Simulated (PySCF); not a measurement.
The aim was a calculation of F6Se, charge +1, doublet, at a GFN2-xTB geometry (a state made from the parent by changing its charge; the spin is typed, not shown lowest) with TPSS/3-21G (PySCF).

The PySCF input:
```python
from pyscf import gto, scf, dft

mol = gto.Mole()
mol.atom = '''
    F     0.97457506   -1.34187171   -0.50462018
    Se   -0.01830579   -0.02215590   -0.00520098
    F     1.23203182    1.09081494   -0.49112291
    F    -1.25281179   -1.10992342    0.49100163
    F    -0.70622335    0.07384453   -1.58432304
    F     0.68996947   -0.08930163    1.57800609
    F    -0.98846126    1.32418917    0.50049870
'''
mol.basis = '3-21g'
mol.charge = 1
mol.spin = 1
mol.verbose = 4
mol.build()

mf = dft.UKS(mol)
mf.xc = 'tpss'
mf.kernel
print('E =', mf.e_tot)
```

What the program printed (banner, timings and long lists left out):

```
PySCF version 2.14.0

[INPUT] verbose = 4
[INPUT] num. atoms = 7
[INPUT] num. electrons = 87
[INPUT] charge = 1
[INPUT] spin (= nelec alpha-beta = 2S) = 1
[INPUT] symmetry False subgroup None
[INPUT] Mole.unit = angstrom
[INPUT] Symbol           X                Y                Z      unit          X                Y                Z       unit  Magmom
[INPUT]  1 F      0.974575060000  -1.341871710000  -0.504620180000 AA    1.841679951232  -2.535770026202  -0.953593937129 Bohr   0.0
[INPUT]  2 Se    -0.018305790000  -0.022155900000  -0.005200980000 AA   -0.034592929594  -0.041868583043  -0.009828427779 Bohr   0.0
[INPUT]  3 F      1.232031820000   1.090814940000  -0.491122910000 AA    2.328202716549   2.061341489184  -0.928087793399 Bohr   0.0
[INPUT]  4 F     -1.252811790000  -1.109923420000   0.491001630000 AA   -2.367471168726  -2.097451283041   0.927858607415 Bohr   0.0
[INPUT]  5 F     -0.706223350000   0.073844530000  -1.584323040000 AA   -1.334568714273   0.139545937497  -2.993936638438 Bohr   0.0
[INPUT]  6 F      0.689969470000  -0.089301630000   1.578006090000 AA    1.303853332611  -0.168755623177   2.981999332996 Bohr   0.0
[INPUT]  7 F     -0.988461260000   1.324189170000   0.500498700000 AA   -1.867921066142   2.502354868415   0.945805468701 Bohr   0.0

nuclear repulsion = 808.818947874503
number of shells = 40
number of NR pGTOs = 144
number of NR cGTOs = 76
basis = 3-21g
ecp = {}
E = 0
```

Question: Diagnose this run.

Answer: mf.kernel was named but not called. No SCF is run; the script ends without an error and prints an energy of 0. Mend: mf.kernel().
```diff
 mf.xc = 'tpss'
-mf.kernel
-print('E =', mf.e_tot)
+mf.kernel()
```
The mended run converges to -2985.28555 Eh.
